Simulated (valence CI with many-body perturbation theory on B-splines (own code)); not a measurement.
## Mt XXVII: electric-dipole lines

Level of theory: valence CI with perturbative core correlation (CI+MBPT): five valence electrons over a frozen Dirac-Fock core [Xe] 4f14 5d10, radial functions for each j: 7 s, 7 p, 7 d, 7 f, 4 g, 2 h, with the one-electron correlation potential Σ1 (screened to all orders), the two-electron term Σ2, the three-electron term Σ3, Breit, model QED; selected single and double excitations, second order for the rest (own B-spline code, finite nucleus).

The last digits are not significant, and no measured levels were compared; by estimate large intervals hold to a few tenths of a per cent, small ones and those within an open d or f shell to about a per cent. Core correlation moves these levels by up to 28000 cm⁻¹, and in measured spectra 5 to 20 % of such shifts remained as error; rates that hang on mixing are uncertain with them. Among the levels kept, up to 400 cm⁻¹ of a level comes from second order outside the variational space, and about a tenth of that is noise between levels of different J, which matters for small intervals. The start configuration was taken from a lighter ion of the sequence.

Lines 1 to 50 of 155 in falling wavelength, among levels below 112150 cm⁻¹, chosen from the strongest by gf and those to the six lowest levels. Wavelengths and rates use the calculated energies. Electric multipoles are in the length gauge, E1 and E2 with the static RPA response of the core. Weak lines are less certain than strong ones. Lines between different terms over intervals too small for the method are left out, as are lines whose strength nearly cancels. The highest levels of a list are the least certain.

Levels are named by their leading jj configuration (3d3/2^4 stands for four electrons in 3d with j = 3/2), which in mixed levels can hold well under half, so a name can repeat and another be missing. Letters in brackets count levels of one name in rising energy.

```tsv
λ vac (Å)	Upper	Lower	A (s⁻¹)	S (a.u.)
24120	(5f5/2^3 5f7/2 6s) J=3/2 [a]	(5f5/2^2 5f7/2 6s^2) J=5/2 [a]	1.89e+00	5.22e-05
23220	(5f5/2^4 6s) J=5/2	(5f5/2^3 6s^2) J=5/2	3.81e+00	1.41e-04
18000	(5f5/2^2 5f7/2 6s^2) J=5/2 [b]	(5f5/2^3 5f7/2 6s) J=5/2 [b]	7.98e+00	1.38e-04
17110	(5f5/2^3 5f7/2 6s) J=17/2	(5f5/2^2 5f7/2 6s^2) J=15/2	8.94e+00	3.98e-04
16670	(5f5/2^3 5f7/2 6s) J=9/2 [c]	(5f5/2^2 5f7/2 6s^2) J=9/2 [b]	4.63e+01	1.06e-03
15500	(5f5/2^3 5f7/2 6s) J=5/2 [a]	(5f5/2^2 5f7/2 6s^2) J=3/2 [a]	1.09e+01	1.21e-04
15460	(5f5/2^3 5f7/2 6s) J=11/2 [c]	(5f5/2^2 5f7/2 6s^2) J=11/2 [b]	5.89e+01	1.29e-03
14650	(5f5/2^2 5f7/2 6s^2) J=11/2 [b]	(5f5/2^3 5f7/2 6s) J=11/2 [b]	3.38e+00	6.30e-05
14580	(5f5/2^3 5f7/2 6s) J=9/2 [d]	(5f5/2^2 5f7/2 6s^2) J=9/2 [b]	7.14e+00	1.09e-04
14240	(5f5/2^3 5f7/2 6s) J=5/2 [c]	(5f5/2^2 5f7/2 6s^2) J=3/2 [b]	1.74e+01	1.48e-04
14150	(5f5/2^3 5f7/2 6s) J=5/2 [a]	(5f5/2^2 5f7/2 6s^2) J=5/2 [a]	2.61e+01	2.19e-04
13060	(5f5/2^2 5f7/2 6s^2) J=5/2 [b]	(5f5/2^3 5f7/2 6s) J=7/2 [b]	1.10e+02	7.25e-04
12160	(5f5/2^3 5f7/2 6s) J=5/2 [d]	(5f5/2^2 5f7/2 6s^2) J=3/2 [b]	2.28e+01	1.21e-04
11660	(5f5/2^3 5f7/2 6s) J=5/2 [d]	(5f5/2^2 5f7/2 6s^2) J=5/2 [b]	6.23e+00	2.92e-05
11250	(5f5/2^3 5f7/2 6s) J=9/2 [b]	(5f5/2^2 5f7/2 6s^2) J=7/2 [a]	2.01e+01	1.42e-04
11050	(5f5/2^3 5f7/2 6s) J=13/2 [b]	(5f5/2^2 5f7/2 6s^2) J=15/2	1.61e+01	1.50e-04
10920	(5f5/2^2 5f7/2 6s^2) J=7/2 [a]	(5f5/2^3 5f7/2 6s) J=9/2 [a]	8.98e+01	4.61e-04
10750	(5f5/2^2 5f7/2 6s^2) J=7/2 [b]	(5f5/2^3 5f7/2 6s) J=7/2 [a]	3.13e+01	1.53e-04
10680	(5f5/2^3 5f7/2 6s) J=7/2 [b]	(5f5/2^5) J=5/2	1.49e+01	7.17e-05
10410	(5f5/2^2 5f7/2 6s^2) J=1/2	(5f5/2^4 6s) J=1/2	9.65e+01	1.07e-04
10300	(5f5/2^2 5f7/2 6s^2) J=3/2 [b]	(5f5/2^4 6s) J=1/2	1.21e+01	2.62e-05
9689	(5f5/2^2 5f7/2 6s^2) J=11/2 [b]	(5f5/2^3 5f7/2 6s) J=9/2 [b]	7.19e+00	3.87e-05
9616	(5f5/2 5f7/2^2 6s^2) J=13/2	(5f5/2^3 5f7/2 6s) J=11/2 [c]	1.14e+01	7.00e-05
8814	(5f5/2^4 5f7/2) J=7/2	(5f5/2^3 5f7/2 6s) J=5/2 [d]	5.10e+01	1.38e-04
8676	(5f5/2^3 5f7/2 6s) J=3/2 [c]	(5f5/2^2 5f7/2 6s^2) J=3/2 [b]	3.23e+01	4.16e-05
8658	(5f5/2^3 5f7/2 6s) J=15/2 [b]	(5f5/2^2 5f7/2 6s^2) J=15/2	1.54e+02	7.91e-04
8418	(5f5/2^3 5f7/2 6s) J=3/2 [c]	(5f5/2^2 5f7/2 6s^2) J=5/2 [b]	1.19e+02	1.40e-04
8326	(5f5/2^3 5f7/2 6s) J=7/2 [b]	(5f5/2^2 5f7/2 6s^2) J=5/2 [a]	7.97e+01	1.82e-04
8072	(5f5/2^3 5f7/2 6s) J=9/2 [c]	(5f5/2^2 5f7/2 6s^2) J=11/2 [b]	2.65e+02	6.89e-04
7937	(5f5/2^2 5f7/2 6s^2) J=5/2 [b]	(5f5/2^3 5f7/2 6s) J=5/2 [a]	7.87e+01	1.17e-04
7720	(5f5/2^2 5f7/2 6s^2) J=3/2 [b]	(5f5/2^3 5f7/2 6s) J=5/2 [a]	8.65e+01	7.86e-05
7548	(5f5/2^3 5f7/2 6s) J=9/2 [d]	(5f5/2^2 5f7/2 6s^2) J=11/2 [b]	1.75e+02	3.71e-04
7310	(5f5/2^4 6s) J=7/2	(5f5/2^3 6s^2) J=9/2	6.02e-01	9.29e-07
7207	(5f5/2^4 6s) J=3/2	(5f5/2^3 6s^2) J=3/2	4.71e+02	3.48e-04
6868	(5f5/2 5f7/2^2 6s^2) J=13/2	(5f5/2^3 5f7/2 6s) J=15/2 [b]	5.38e+01	1.20e-04
6727	(5f5/2^3 5f7/2 6s) J=11/2 [b]	(5f5/2^2 5f7/2 6s^2) J=13/2	5.12e+01	9.23e-05
6443	(5f5/2^2 5f7/2 6s^2) J=5/2 [b]	(5f5/2^3 5f7/2 6s) J=3/2 [a]	4.27e+01	3.38e-05
6339	(5f5/2^2 5f7/2 6s^2) J=1/2	(5f5/2^3 5f7/2 6s) J=3/2 [a]	4.35e+02	1.09e-04
6299	(5f5/2^2 5f7/2 6s^2) J=3/2 [b]	(5f5/2^3 5f7/2 6s) J=3/2 [a]	1.91e+02	9.44e-05
6288	(5f5/2^3 5f7/2 6s) J=5/2 [c]	(5f5/2^2 5f7/2 6s^2) J=7/2 [b]	9.87e+01	7.26e-05
6162	(5f5/2^2 5f7/2 6s^2) J=9/2 [b]	(5f5/2^3 5f7/2 6s) J=7/2 [b]	2.92e+01	3.37e-05
6009	(5f5/2^2 5f7/2 6s^2) J=11/2 [b]	(5f5/2^3 5f7/2 6s) J=13/2 [a]	1.47e+01	1.89e-05
5984	(5f5/2^2 5f7/2 6s^2) J=9/2 [b]	(5f5/2^3 5f7/2 6s) J=9/2 [b]	1.57e+01	1.66e-05
5953	(5f5/2^4 5f7/2) J=7/2	(5f5/2^3 5f7/2 6s) J=7/2 [c]	2.55e+02	2.12e-04
5860	(5f5/2 5f7/2^2 6s^2) J=13/2	(5f5/2^3 5f7/2 6s) J=13/2 [b]	3.55e+01	4.93e-05
5847	(5f5/2^3 5f7/2 6s) J=5/2 [d]	(5f5/2^2 5f7/2 6s^2) J=7/2 [b]	4.57e+02	2.71e-04
5608	(5f5/2^2 5f7/2 6s^2) J=5/2 [b]	(5f5/2^3 5f7/2 6s) J=7/2 [a]	1.16e+02	6.08e-05
5485	(5f5/2^4 6s) J=5/2	(5f5/2^3 6s^2) J=3/2	1.76e+03	8.58e-04
5284	(5f5/2^3 5f7/2 6s) J=9/2 [b]	(5f5/2^2 5f7/2 6s^2) J=9/2 [a]	1.25e+02	9.08e-05
4965	(5f5/2^3 5f7/2 6s) J=7/2 [c]	(5f5/2^5) J=5/2	2.36e+02	1.14e-04
```

Time and hardware: the run behind this took 27 min on one thread of Arm Neoverse V1. The host was shared, so the time is rough.
